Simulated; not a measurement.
Reactions of C3H7ClOSn, SMILES `CC(C)[O][Sn][Cl]`.

Computed with an electronic-structure code on PBE0-D4/def2-TZVP structures; ΔE is electronic, products minus reactants. CCSD(T)/CBS adds triple-zeta CCSD(T) − MP2 to the extrapolated MP2 energy (def2 sets, frozen cores). This one scheme is used for every species. Functionals use def2-TZVPP. B3LYP here is the variant with VWN-RPA as its local correlation; programs differ in this. Elements past krypton have def2 core potentials. For Br, I, Sn, Ti outer-core shells are correlated without core-valence functions, which leaves a few kJ/mol of doubt a bond. Scalar relativity is left out up to krypton. Each species was taken in one conformer, which may not be the lowest.

```csv
reaction,B3LYP-D4 (kJ/mol),ωB97M-V (kJ/mol),CCSD/CBS(def2) (kJ/mol),r2SCAN-D4 (kJ/mol),CCSD(T)/CBS(def2) (kJ/mol)
`CC(C)[O][Sn][Cl]` + HI → `CC(C)I` + `[OH][Sn][Cl]`,-19,-23,-32,-26,-33
`CC(C)[O][Sn][Cl]` + `CC(=O)Br` → `[Cl][Sn][Br]` + `CC(=O)OC(C)C`,-117,-128,-128,-120,-119
`CC(C)[O][Sn][Cl]` + `CC(C)BS` → `C[CH](C)[Sn][Cl]` + `CC(C)OBS`,-16,-21,-21,-15,-18
`CC(C)[O][Sn][Cl]` + `NB(O)F` → `CC(C)OB(N)F` + `[OH][Sn][Cl]`,4,-2,-1,-2,1
`CC(C)[O][Sn][Cl]` + `CC1=CC(C)=[O+][Ti-]([OH])([OH])([OH])[O]1` → `CC1=CC(C)=[O+][Sn-]([Cl])[O]1` + `CC(C)[O][Ti]([OH])([OH])[OH]`,-56,-58,-57,-54,-54
`CC(C)[O][Sn][Cl]` + `C=COC(C)C` → `CC(C)[O][Sn][O]C(C)C` + `C=CCl`,82,81,75,81,72
```

Largest T1 diagnostic: 0.022, for `CC1=CC(C)=[O+][Ti-]([OH])([OH])([OH])[O]1`.

Wall times of runs on species here: PBE0-D4/def2-TZVP vibrational analysis (11 runs), 3.6 s to 3.7 min each. They ran on 2 to 8 threads of various AMD EPYC, Arm Neoverse and Intel Xeon processors (where recorded), plus one NVIDIA H100 GPU for 2 of the runs. Some shared hosts and GPUs; development build.
